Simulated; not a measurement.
Reactions of `N[SiH2]N`.

Gas-phase electronic energies from the program, PBE0-D4/def2-TZVP geometries. CBS: MP2 limit from def2 TZ/QZ plus the TZ coupled-cluster correction, frozen cores. Small cases extrapolate CCSD(T) itself. Functionals use def2-TZVPP. B3LYP here is the variant with VWN-RPA as its local correlation; programs differ in this. No spin–orbit coupling; open shells (•) take unrestricted orbitals. Spin–orbit coupling would lower the free atoms: a little for F. For Ge outer-core shells are correlated without core-valence functions, so the limit isn't a true one: a few kJ/mol of doubt a bond, and 10 to 20 or more in all where bonds break to atoms. Scalar relativity is left out up to krypton. One conformer a species, not always the lowest.

| reaction | CCSD(T)/CBS(def2) (kJ/mol) |
| --- | --- |
| `N[SiH2]N` + `[AlH3]` → `N[SiH2][AlH2]` + NH₃ | 67 |
| `N[SiH2]N` + `C[O][AlH][SH]` → `CO[SiH](N)N` + `[AlH2][SH]` | 16 |
| `N[SiH2]N` + `BNC` → `BN(C)[SiH2]N` + NH₃ | ? |
| `N[SiH2]N` + `OCO` → `N[SiH2]OCO` + NH₃ | -42 |
| `N[SiH2]N` + `CCO` → `CCO[SiH2]N` + NH₃ | -51 |
| `N[SiH2]N` + `FBOC[SiH3]` → `N[SiH2]OC[SiH3]` + `NBF` | ? |
| `N[SiH2]N` + `FBOCS` → `N[SiH2]OBF` + `NCS` | -54 |
| `N[SiH2]N` + `N[CH2][GeH2][SiH3]` → `N[SiH](N)[SiH3]` + `N[CH2][GeH3]` | 28 |
| `N[SiH2]N` + F• → `[NH][SiH2]N`• + H–F | -94 |
| `N[SiH2]N` + `C=C[Si](N)(O)[SiH3]` → `C=C[SiH2]N` + `N[Si](N)(O)[SiH3]` | ? |

(1) Fill in the missing values. (An estimate is asked.)

Largest T1 diagnostic: 0.013, for `[NH][SiH2]N`•.

Extrapolated directly: `N[SiH2]N` + F• → `[NH][SiH2]N`• + H–F.

Results:

(1) Computed: `N[SiH2]N` + `BNC` → `BN(C)[SiH2]N` + NH₃: +11.8 kJ/mol; `N[SiH2]N` + `FBOC[SiH3]` → `N[SiH2]OC[SiH3]` + `NBF`: -25.7 kJ/mol; `N[SiH2]N` + `C=C[Si](N)(O)[SiH3]` → `C=C[SiH2]N` + `N[Si](N)(O)[SiH3]`: -2.8 kJ/mol.

Wall-clock times of runs on species here (2 to 15 atoms): PBE0-D4/def2-TZVPP single point (27 runs), 0.15 to 15 s each on 2 to 4 threads, plus one NVIDIA H100 GPU for 3 of the runs; PBE0-D4/def2-TZVP vibrational analysis (16 runs), 1.2 s to 5.4 min each on 2 to 4 threads. They ran on various AMD EPYC, Arm Neoverse and Intel Xeon processors (where recorded). Some hosts and some GPUs were shared, so the times are rough. The program was a development build.
